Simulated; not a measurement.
`[OH][In]([OH])[Br]` + `COBBr` → `[OH][In]([Br])[Br]` + `COBO`  (redistribution)

Gas-phase electronic energies from the program, PBE0-D4/def2-TZVP geometries. CCSD(T)/CBS is the MP2 limit (def2-TZVPP, def2-QZVPP) plus CCSD(T) − MP2 in def2-TZVPP, frozen cores. Functionals use def2-TZVPP. B3LYP here is the variant with VWN-RPA as its local correlation; programs differ in this. Elements past krypton have def2 core potentials. For Br, In outer-core shells are correlated without core-valence functions, which leaves a few kJ/mol of doubt a bond. Scalar relativity is left out up to krypton. One conformer a species, not always the lowest.

`[OH][In]([OH])[Br]`:

Cartesian coordinates in Å:
```
O -1.555 -0.381 0.510
In 0.216 -0.053 -0.291
O 1.523 0.976 0.754
Br 0.787 -0.892 -2.512
H -2.132 -0.890 -0.066
H 1.161 1.240 1.605
```

`COBBr`:

Cartesian coordinates in Å:
```
C -1.032 0.355 -0.352
O -0.188 -0.558 0.329
B 1.131 -0.388 0.385
Br 2.173 -1.689 1.335
H -1.748 0.765 0.362
H -0.458 1.168 -0.803
H -1.574 -0.186 -1.128
H 1.694 0.533 -0.127
```

`[OH][In]([Br])[Br]`:

Z-matrix (Å, degrees):
```
In
O 1 1.964
Br 1 2.431 2 119.0
Br 1 2.448 2 119.2 3 -180.0
H 2 0.962 1 111.8 3 -180.0
```

`COBO`:

Z-matrix (Å, degrees):
```
C
O 1 1.410
H 1 1.094 2 111.5
H 1 1.092 2 109.2 3 -120.6
H 1 1.092 2 109.3 3 120.6
B 2 1.356 1 121.7 3 -1.0
O 6 1.356 2 119.6 1 -179.9
H 6 1.199 2 121.8 1 0.2
H 7 0.962 6 112.1 2 0.0
```

```tsv
level	ΔE (kJ/mol)	difference from CCSD(T)/CBS
PBE-D4	-150.3	3.0
r2SCAN-D4	-158.0	-4.7
PBE0-D4	-161.5	-8.2
ωB97X-V	-157.5	-4.2
ωB97M-V	-160.6	-7.3
r2SCAN	-158.1	-4.8
PBE0	-161.5	-8.2
B3LYP	-161.2	-7.9
MP2/def2-TZVPP	-151.4	1.9
CCSD/def2-TZVPP	-158.4	-5.1
CCSD(T)/def2-TZVPP	-153.8	-0.5
HF/def2-QZVPP	-184.1	-30.8
SCS-MP2/def2-QZVPP	-151.9	1.4
HF/CBS(def2)	-184.1	-30.8
MP2/CBS(def2)	-150.9	2.4
CCSD/CBS(def2)	-157.9	-4.6
CCSD(T)/CBS	-153.3	0
```

Largest T1 diagnostic among the species: 0.014.

From PBE to PBE0 (25 % exact exchange), in def2-TZVPP and without D4, ΔE moves by −11.1 kJ/mol. In def2-TZVPP, CCSD(T) changes the Hartree–Fock value by +30.7 kJ/mol (the triples alone add +4.6 kJ/mol) and MP2 changes it by +33.1 kJ/mol.

CCSD(T)/CBS has its own doubt, a few kJ/mol and more with outer-core shells, so smaller differences from it don't rank the levels.

Wall-clock times of runs on species here (5 to 9 atoms): PBE-D4/def2-TZVPP single point (4 runs), 1.1 to 3.1 s each on 2 to 4 threads; r2SCAN-D4/def2-TZVPP single point (4 runs), 2.1 to 5.5 s each on 2 to 4 threads; wB97X-V/def2-TZVPP single point (4 runs), 3.1 to 10 s each on 2 to 4 threads; PBE0-D4/def2-TZVP relaxation (4 runs), 11 to 31 s each on 2 to 4 threads, plus one NVIDIA H100 GPU for one of the runs; CCSD(T)/def2-QZVPP single point, 20 s on one NVIDIA H100 GPU, with 2 threads; PBE0-D4/def2-TZVP vibrational analysis (3 runs), 51 s to 1.7 min each on 2 to 4 threads. They ran on AMD EPYC 7R13 or Arm Neoverse V1 (where recorded). Some hosts and some GPUs were shared, so the times are rough. The program was a development build.
